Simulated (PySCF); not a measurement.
Species: C3H4OSi.
Bonds: O1–C2 (double), C2–C3, C3–C4 (double), C4–Si5, C2–C4. Hydrogens: H6 on C3; H7, H8, H9 on Si5.

The calculation used PBE0/cc-pVDZ geometry optimisation, gas phase (PySCF 2.14.0).

Give the optimised bond lengths and angles.

| bond | length (Å) | order |
| --- | --- | --- |
| O1=C2 | 1.202 | double |
| C2–C3 | 1.421 | aromatic |
| C3–C4 | 1.359 | aromatic |
| C4–Si5 | 1.879 | single |
| C2–C4 | 1.452 | aromatic |
| C3–H6 | 1.093 | single |
| Si5–H7, Si5–H8, Si5–H9 | 1.495 | single |

Bonds in one row agree within 0.01 Å and their mean is given. Orders are formal, as drawn. A selection of angles:
| angle | degrees |
| --- | --- |
| O1–C2–C3 | 153.0 |
| O1–C2–C4 | 150.6 |
| C3–C2–C4 | 56.4 |
| C2–C3–C4 | 62.9 |
| C2–C3–H6 | 154.6 |
| C4–C3–H6 | 142.5 |
| C3–C4–Si5 | 147.3 |
| C2–C4–C3 | 60.6 |
| C2–C4–Si5 | 152.1 |
| C4–Si5–H7 | 107.7 |
| C4–Si5–H8 | 110.2 |
| H7–Si5–H8 | 110.5 |
| H7–Si5–H9 | 110.1 |

The 5 heavy atoms lie in one plane (0.001 Å rms). Si5 (SiH3 silicon) is tetrahedral (angles from 107.7° to 110.5°). The C–C distances run from 1.359 Å (C3–C4, drawn aromatic) to 1.452 Å (C2–C4, drawn aromatic), a spread of 0.093 Å. The 3-membered ring C2–C3–C4 has internal angles of 56.4° to 62.9°.

Point group: Cs (tolerance 0.08 Å). PBE0/cc-pVDZ frequencies: not computed here.

Time and hardware: the PBE0/cc-pVDZ geometry optimisation behind this (9 atoms in its input) took 7.1 s of wall time on one thread of Arm Neoverse V2, with a peak memory of 0.53 GiB. The host was shared with other jobs, which can slow a run.
